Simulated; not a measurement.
Results of a calculation; reference values are marked as such.
Problem. Neutral radium, [Rn] 7s2. Level of theory: non-relativistic Kohn-Sham, LDA (Slater exchange, Perdew-Wang correlation), spin-polarised, spherical densities, point nucleus (a radial shooting solver on a logarithmic mesh with Libxc functionals). Every spin shell is full or empty, so the densities are truly spherical. Functionals are evaluated on that one density, not self-consistently. Rank these exchange functionals by their error against the exact value of the orbitals, and give that value: LDA, B88, PW91, PW86, AM05, EV93, TPSS, SCAN, Tao-Mo.

Solution. Exact: -401.209 hartree. From best to worst, with 100 (|E| - |E exact|)/|E exact| (equal figures are ties): SCAN +0.01, PW91 +0.01, B88 +0.03, PW86 -0.45, TPSS -0.49, EV93 -0.58, Tao-Mo -0.87, AM05 -3.50, LDA -3.68.

Timing: the calculation behind this took 0.32 s on one thread (processor not recorded).
